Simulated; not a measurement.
Reaction (redistribution): `F[Si](F)(Cl)Cl` + `N#[C][SnH]([F])[F]` → `N#C[Si](F)(Cl)Cl` + `[F][SnH]([F])[F]`

Computed with an electronic-structure code on PBE0-D4/def2-TZVP structures; ΔE is electronic, products minus reactants. CBS: MP2 limit from def2 TZ/QZ plus the TZ coupled-cluster correction, frozen cores. This one scheme is used for every species. def2 core potentials past Kr. For Sn outer-core shells are correlated without core-valence functions, which leaves a few kJ/mol of doubt a bond.

```json
{"species": "`F[Si](F)(Cl)Cl`", "CCSD(T)/CBS(def2) energy (Eh)": "-1408.46553"}
{"species": "`N#[C][SnH]([F])[F]`", "CCSD(T)/CBS(def2) energy (Eh)": "-507.00240"}
{"species": "`N#C[Si](F)(Cl)Cl`", "CCSD(T)/CBS(def2) energy (Eh)": "-1401.34551"}
{"species": "`[F][SnH]([F])[F]`", "CCSD(T)/CBS(def2) energy (Eh)": "-514.09299"}
```

Task: Work out ΔE.

Result: ΔE = (-1401.34551) + (-514.09299) − (-1408.46553) − (-507.00240) = 0.02943 Eh = +77.3 kJ/mol.

Largest T1 diagnostic among the species: 0.015.

In def2-TZVPP, CCSD(T) changes the Hartree–Fock value by −6.6 kJ/mol (the triples alone add −2.6 kJ/mol) and MP2 changes it by −8.7 kJ/mol. From r2SCAN to r2SCAN0 (25 % exact exchange), in def2-TZVPP and without D4, ΔE moves by +7.6 kJ/mol.

Wall times of runs on species here (5 to 6 atoms): PBE0-D4/def2-TZVPP single point (4 runs), 1.5 to 3.6 s each on 2 to 4 threads; PBE0-D4/def2-TZVP vibrational analysis (4 runs), 19 s to 1.9 min each on 2 to 4 threads, plus one NVIDIA H100 GPU for one of the runs. The processor was AMD EPYC 7R13 (where recorded). Some hosts and some GPUs were shared, so the times are rough. The program was a development build.
